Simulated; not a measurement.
Species: Db II. Configuration: [Rn] 5f14 6d2 7s2. Method: scalar-relativistic Kohn-Sham, r2SCAN, spin-polarised, spherical densities, finite nucleus; open shells are filled with parallel spins first (spin-orbit coupling, left out, can overturn this in heavy ions); meta-GGA in the generalised Kohn-Sham scheme; Fermi nuclear charge, rms radius 5.96 fm (estimated from 0.836 A^(1/3) + 0.57 fm); computed with a radial shooting solver on a logarithmic mesh with Libxc functionals.

Unscreened Slater integrals over Kohn-Sham orbitals (hartree). They are taken over the spin-up orbitals. Empty in this configuration: 7p.

| integral | value |
|---|---|
| F0(6d,6d) | 0.40220 |
| F2(6d,6d) | 0.20961 |
| F4(6d,6d) | 0.13801 |
| F0(6d,7s) | 0.34556 |
| G2(6d,7s) | 0.13512 |
| F0(6d,5f) | 0.51090 |
| F2(6d,5f) | 0.14377 |
| F4(6d,5f) | 0.070924 |
| G1(6d,5f) | 0.061381 |
| G3(6d,5f) | 0.049561 |
| G5(6d,5f) | 0.038349 |
| F0(6d,6p) | 0.47770 |
| F2(6d,6p) | 0.22029 |
| G1(6d,6p) | 0.23848 |
| G3(6d,6p) | 0.14854 |
| F0(6d,7p) | 0.27005 |
| F2(6d,7p) | 0.10433 |
| G1(6d,7p) | 0.066525 |
| G3(6d,7p) | 0.049449 |
| F0(7s,7s) | 0.31460 |
| F0(7s,5f) | 0.40050 |
| G3(7s,5f) | 0.019339 |
| F0(7s,6p) | 0.38245 |
| G1(7s,6p) | 0.043783 |
| F0(7s,7p) | 0.25717 |
| G1(7s,7p) | 0.13590 |
| F0(5f,5f) | 1.0103 |
| F2(5f,5f) | 0.50571 |
| F4(5f,5f) | 0.33278 |
| F6(5f,5f) | 0.24549 |
| F0(5f,6p) | 0.74050 |
| F2(5f,6p) | 0.30648 |
| G2(5f,6p) | 0.17357 |
| G4(5f,6p) | 0.13199 |
| F0(5f,7p) | 0.29567 |
| F2(5f,7p) | 0.042351 |
| G2(5f,7p) | 0.010830 |
| G4(5f,7p) | 0.0096360 |
| F0(6p,6p) | 0.63667 |
| F2(6p,6p) | 0.34771 |
| F0(6p,7p) | 0.28638 |
| F2(6p,7p) | 0.067231 |
| G0(6p,7p) | 0.011901 |
| G2(6p,7p) | 0.016422 |
| F0(7p,7p) | 0.22641 |
| F2(7p,7p) | 0.12340 |

Derived for the open shells (J is the average intra-shell exchange parameter used in DFT+U). 6d: Racah B = F2/49 - 5 F4/441 = 0.002713 hartree, C = 35 F4/441 = 0.01095 hartree, C/B = 4.04, F4/F2 = 0.658, J = (F2 + F4)/14 = 0.02483 hartree.

Time and hardware: the run behind this took 0.41 s on one thread of Intel Xeon Platinum 8488C. The host was shared with other jobs, which can slow a run.
